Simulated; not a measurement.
Results of a calculation; reference values are marked as such.
Coulomb parameter of the 4d shell of the niobium ion Nb3+ in the model configuration [Kr] 4d1 5s1, as a second difference U = [E(n + 0.25) + E(n - 0.25) - 2 E(n)] / (0.25)^2 with all orbitals relaxed. "Bare": the charge of the atom changes with n. "Screened": the 5s shell takes up the change at fixed total charge, which measures U(4d,4d) + U(5s,5s) - 2 U(4d,5s). Code: a radial shooting solver on a logarithmic mesh with Libxc functionals. Model: scalar-relativistic Kohn-Sham, LDA (Slater exchange, Perdew-Wang correlation), spin-unpolarised, spherical densities, point nucleus. Estimate both.

Answer. U(bare) = 12.580 eV, U(screened by 5s) = 1.450 eV, against the Slater integral F0(4d,4d) = 14.800 eV with frozen orbitals.

Run times: 5 timed runs behind this took 0.11 s of wall time each, on one thread (processor not recorded).
